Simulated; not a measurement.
Cost and result up the ladder for nido-2,3-C2B4H8 (SiH3 for H, site c on C) (C₂H₁₀B₄Si) (17 atoms). Total charge 0; singlet. Geometry: PBE-D4/def2-SVP.

```xyz
17

B    -0.9238   -1.1876   -1.2204
B    -0.7022    0.5025    0.9555
B    -1.7423   -0.8120    0.3302
B    -0.0076   -1.0091    0.3093
C     0.2777   -0.2366   -1.2304
C     0.4148    0.6408   -0.0966
Si    2.0172    1.5694    0.2801
H     1.1540   -0.4192   -1.8760
H    -1.1187   -2.1606   -1.9068
H    -0.7286    0.9418    2.0798
H    -2.6102   -1.4279    0.8957
H     0.6913   -1.8203    0.8612
H     2.2729    1.5916    1.7602
H     1.8734    2.9837   -0.2140
H     3.1762    0.9229   -0.4337
H    -2.0951   -0.6008   -0.9644
H    -1.9489    0.5213    0.4703
```

The program on 4 threads of Arm Neoverse V1 on a shared host. Times are rough, and most runs start from the orbitals of an earlier one. CAM-B3LYP-D4/def2-TZVP serves as the yardstick here, not as an exact answer. Differences are given only for rows in sets of like size (and for xTB, whose basis is part of the method), since another set adds its own error. Binding counts from free atoms at the same level (B doublet, C triplet, Si triplet, H doublet; other spins of the atoms weren't run), without zero-point energy or a counterpoise term.

Correlated methods freeze 11 core orbitals. The rows differ in basis, and correlated rows in double-zeta sets carry the largest basis error. Another isomer (singlet) lies 0.04 eV lower at PBE0-D4/def2-TZVP; other spin states weren't run for this one.

Correlated methods converge slowly with the basis, most of all in double-zeta sets.

```json
{"level": "PBE0-D4/def2-TZVP", "functions": "283", "binding energy per atom (eV)": "4.00", "difference from CAM-B3LYP-D4/def2-TZVP (eV)": "0.05"}
{"level": "CCSD(T)/def2-SVP", "functions": "152", "binding energy per atom (eV)": "3.79", "difference from CAM-B3LYP-D4/def2-TZVP (eV)": "–"}
{"level": "MP2/def2-TZVP", "functions": "283", "binding energy per atom (eV)": "3.88", "difference from CAM-B3LYP-D4/def2-TZVP (eV)": "-0.07"}
{"level": "r2SCAN-D4/def2-TZVP", "functions": "283", "binding energy per atom (eV)": "4.00", "difference from CAM-B3LYP-D4/def2-TZVP (eV)": "0.04"}
{"level": "LDA (SPW92)/def2-TZVP", "functions": "283", "binding energy per atom (eV)": "4.48", "difference from CAM-B3LYP-D4/def2-TZVP (eV)": "0.53"}
{"level": "CAM-B3LYP-D4/def2-TZVP", "functions": "283", "binding energy per atom (eV)": "3.95", "difference from CAM-B3LYP-D4/def2-TZVP (eV)": "0.00"}
{"level": "PBE0-D4/def2-SVP", "functions": "152", "binding energy per atom (eV)": "4.04", "difference from CAM-B3LYP-D4/def2-TZVP (eV)": "–"}
{"level": "PBE-D4/def2-SVP", "functions": "152", "binding energy per atom (eV)": "4.07", "difference from CAM-B3LYP-D4/def2-TZVP (eV)": "–"}
{"level": "PBE-D4/def2-TZVP (with forces)", "functions": "283", "binding energy per atom (eV)": "4.03", "difference from CAM-B3LYP-D4/def2-TZVP (eV)": "0.08"}
```

Q: Estimate how long each takes.

A: PBE-D4/def2-SVP 1.9 s; LDA (SPW92)/def2-TZVP 2.5 s; PBE0-D4/def2-SVP 2.6 s; PBE-D4/def2-TZVP (with forces) 5 s; MP2/def2-TZVP 6 s; CAM-B3LYP-D4/def2-TZVP 6.5 s; PBE0-D4/def2-TZVP 7 s; r2SCAN-D4/def2-TZVP 8.5 s; CCSD(T)/def2-SVP 29 s. On shared hardware such times vary by a factor of up to 3.
